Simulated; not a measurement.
Species: Ru. Configuration: [Kr] 4d7 5s1.

Calculated with a radial shooting solver on a logarithmic mesh with Libxc functionals: Dirac Kohn-Sham, PBE, spin-unpolarised, spherical densities, finite nucleus; open shells are shared between the two j in proportion to 2j + 1; Fermi nuclear charge, rms radius 4.4809 fm.

Energy parts (hartree):
part                        energy
total                  -4531.46481
kinetic                 4715.35887
electron-nucleus      -10962.15933
Hartree                 1848.98257
exchange-correlation    -133.64692

Orbitals (lengths in bohr, moments of r in powers of bohr; r(max) is where P^2 peaks; r(90%) holds 90 % of the orbital's charge):
orbital  occ.  eigenvalue (hartree)      <r^4>  r(90%)   r(max)   <1/r>
1s1/2       2             -805.7393  5.909e-06  0.0599  0.02171   45.88
2s1/2       2             -115.8233   0.001074   0.225   0.1230   10.49
2p1/2       2             -107.0225  0.0007079   0.202  0.09548   10.47
2p3/2       4             -102.2112  0.0008016   0.209  0.09947   9.921
3s1/2       2             -20.39768    0.05312   0.594   0.3618   3.625
3p1/2       2             -16.98325    0.05397   0.598   0.3486   3.527
3p3/2       4             -16.16692    0.05973   0.613   0.3581   3.393
3d3/2       4             -10.12410    0.05849   0.608   0.2995   3.216
3d5/2       6              -9.96506    0.06043   0.613   0.3023   3.181
4s1/2       2              -2.80499      2.103    1.48   0.9147   1.350
4p1/2       2              -1.79021      3.166    1.64   0.9664   1.227
4p3/2       4              -1.66604      3.553    1.69   0.9912   1.186
4d3/2     2.8              -0.19838      30.07    2.77    1.206  0.8174
4d5/2     4.2              -0.18656      32.75    2.83    1.219  0.8046
5s1/2       1              -0.15581      306.4    5.16    2.736  0.3788

The highest occupied level is 5s1/2 at -4.240 eV. For comparison, the ionisation energy in NIST's Atomic Spectra Database is 7.361 eV (measured). In exact Kohn-Sham theory the highest level is minus the ionisation energy, but local and semilocal functionals leave it too shallow, through self-interaction and a potential that decays too fast; potentials with the right tail come closer. The density falls to 0.001 e/bohr^3 at r = 4.50 bohr. The electron density at the nucleus is 1.101e+05 e/bohr^3.

Beside tabulated values, note that spin-unpolarised runs miss the spin-polarisation part of the exchange energy of open shells.

Run time: the calculation behind this took 0.1 s of wall time on one thread (processor not recorded).
